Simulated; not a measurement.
Start from `BB[SiH2]C` and change one atom or group to get `C[SiH2][BH][ZnH]`.

PBE0-D4/def2-TZVP geometries, multiplicity 1. Each molecule was computed in one conformer, which needn't be the lowest.

Scalar relativity is left out up to krypton.

| property | `BB[SiH2]C` |
| --- | --- |
| LUMO energy (B3LYP/def2-TZVPP) / eV | -2.20 |
| LUMO energy (ωB97M-V/def2-TZVPP) / eV | -0.08 |
| HOMO energy (PBE0/def2-TZVPP) / eV | -7.68 |
| size of the dipole moment (ωB97M-V/def2-TZVPP) / D | 0.98 |
| LUMO energy (PBE0/def2-TZVPP) / eV | -2.02 |
| size of the dipole moment (B3LYP/def2-TZVPP) / D | 1.02 |

Task: What does the change do to each property? (Estimate.)

Result: Computed: 
```
                                          property  `C[SiH2][BH][ZnH]`  shift
               LUMO energy (B3LYP/def2-TZVPP) / eV               -2.96  -0.76
             LUMO energy (ωB97M-V/def2-TZVPP) / eV               -0.88  -0.80
                HOMO energy (PBE0/def2-TZVPP) / eV               -6.86   0.82
size of the dipole moment (ωB97M-V/def2-TZVPP) / D                0.45  -0.53
                LUMO energy (PBE0/def2-TZVPP) / eV               -2.77  -0.75
  size of the dipole moment (B3LYP/def2-TZVPP) / D                0.48  -0.54
```

With PBE0 the HOMO rises by 0.82 eV and the LUMO falls by 0.75 eV, so the gap narrows by about 1.57 eV. PBE moves the HOMO by 0.67 eV and ωB97M-V by 0.88 eV. Dipoles are sizes alone; their direction can turn.

B3LYP here is the variant with VWN-RPA as its local correlation; programs differ in this.

Wall times of runs on species here (11 to 12 atoms): PBE0-D4/def2-TZVPP single point (2 runs), 4 to 4.3 s each on 2 to 4 threads; B97M-V/def2-TZVPP single point, 15 s on 2 threads; wB97M-V/def2-TZVPP single point (2 runs), 15 to 18 s each on 2 to 4 threads; PBE0-D4/def2-TZVP relaxation (2 runs), 51 s to 1.8 min each on 2 to 4 threads; PBE0-D4/def2-TZVP vibrational analysis, 3.5 min on 2 threads. The processor was Arm Neoverse V1. The hosts were shared, and the program was a development build.
